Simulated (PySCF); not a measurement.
# Nonlinear optical response: `C1(Cl)=CC(=C2C=C2)C=C1`, C$_{8}$H$_{5}$Cl

Geometry (Å), atoms numbered from 1 in this order:
```xyz
14

Cl   -3.717    1.079   -1.994
C    -2.344    0.687   -1.030
C    -1.036    0.838   -1.390
C    -0.250    0.378   -0.260
C     1.103    0.350   -0.180
C     2.400    0.578   -0.718
C     2.316    0.076    0.509
C    -1.175   -0.049    0.776
C    -2.443    0.139    0.308
H    -0.653    1.225   -2.332
H     3.025    0.917   -1.541
H     2.826   -0.286    1.399
H    -0.886   -0.447    1.749
H    -3.380   -0.074    0.821
```

Level of theory: PySCF, quadratic response CAM-B3LYP/aug-cc-pVDZ first hyperpolarisability, Taylor convention, gas phase. Geometry: PBE0-D3(BJ)/def2-SVP.

(1) What is the first hyperpolarisability, and how does it disperse?

(2) Which lowest excitations, dipole and polarisabilities go with it?

## Answers

(1) In au, Taylor convention; the vector part is βᵢ = ⅓ Σⱼ (βᵢⱼⱼ + βⱼᵢⱼ + βⱼⱼᵢ); β∥ is 3/5 of the vector part along the dipole, the dipole points from − to +:
```csv
process,λ (nm),β vector norm,β∥,β HRS,depolarisation ratio
"static β(0;0,0)",∞,489.0,-292.9,200.6,5.16
"second harmonic β(−2ω;ω,ω)",1907,542.0,-324.8,221.9,5.36
"Pockels β(−ω;ω,0)",1907,505.6,-302.9,–,–
"second harmonic β(−2ω;ω,ω)",1064,705.1,-423.0,286.9,5.91
"Pockels β(−ω;ω,0)",1064,546.1,-327.3,–,–
```

(2) S1 4.02 eV (f = 0.005); S2 4.03 eV (f = 0.044); S3 4.49 eV (f = 0.041); dipole 6.67 D; isotropic α 116.9 au static, 117.7 au at 1907 nm, 119.4 au at 1064 nm, 120.1 au at 953.5 nm, 128.7 au at 532 nm.

Time and hardware: the PySCF run behind this (14 atoms in its input) took 59 s on one thread of Arm Neoverse V1, with a peak memory of 1.1 GiB. The host was shared, so the time is rough.
